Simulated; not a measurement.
Reactions of CH$_{8}$GeO$_{2}$Si (`O[SiH2][CH2][GeH2][OH]`).

Gas-phase electronic energies from the program, PBE0-D4/def2-TZVP geometries. CBS: MP2 limit from def2 TZ/QZ plus the TZ coupled-cluster correction, frozen cores. This one scheme is used for every species, atoms too. DFT in def2-TZVPP. No spin–orbit coupling; open shells (•) take unrestricted orbitals. Spin–orbit coupling would lower the free atoms: a little for C, O, Si; clearly for Ge. Bonds to Br, Ge are less sure, by a few kJ/mol each and by 10 to 20 or more in all where they break to atoms, as the def2 sets lack core-valence functions. Scalar relativity is left out up to krypton. Each species was taken in one conformer, which may not be the lowest.

```csv
reaction,ωB97M-V (eV),CCSD/CBS(def2) (eV)
`O[SiH2][CH2][GeH2][OH]` + `C#COC` → `C#[C][GeH2][OH]` + `COC[SiH2]O`,0.25,0.18
`O[SiH2][CH2][GeH2][OH]` + `O[SiH](O)Br` → `[OH][GeH2][Br]` + `O[SiH2]C[SiH](O)O`,0.07,0.15
`O[SiH2][CH2][GeH2][OH]` + NH₃ → `N[CH2][GeH2][OH]` + `O[SiH3]`,1.30,1.28
`O[SiH2][CH2][GeH2][OH]` → `[CH3][Ge]([OH])([OH])[SiH3]`,0.56,0.54
`O[SiH2][CH2][GeH2][OH]` → C• + Ge• + 8 H• + 2 O• + Si•,46.68,46.34
`O[SiH2][CH2][GeH2][OH]` + NH₃ → `NC[SiH2]O` + `[OH][GeH3]`,1.13,1.18
`O[SiH2][CH2][GeH2][OH]` + H₂ → `[OH][GeH2][CH2][SiH3]` + H₂O,0.97,0.90
```

Give the CCSD(T)/CBS values in the same order. (An estimate is asked.)

The calculation gave: 0.19, 0.15, 1.32, 0.53, 46.96, 1.21, 0.93 eV.

Largest T1 diagnostic: 0.012, for `C#COC`.

Wall-clock times of runs on species here (2 to 14 atoms): PBE0-D4/def2-TZVPP single point (16 runs), 0.05 to 3.8 s each on 2 to 4 threads, plus one NVIDIA H100 GPU for 3 of the runs; PBE0-D4/def2-TZVP vibrational analysis (11 runs), 0.15 s to 2.7 min each on 2 to 4 threads. They ran on various AMD EPYC, Arm Neoverse and Intel Xeon processors (where recorded). Some hosts and some GPUs were shared with other jobs. The program was a development build.
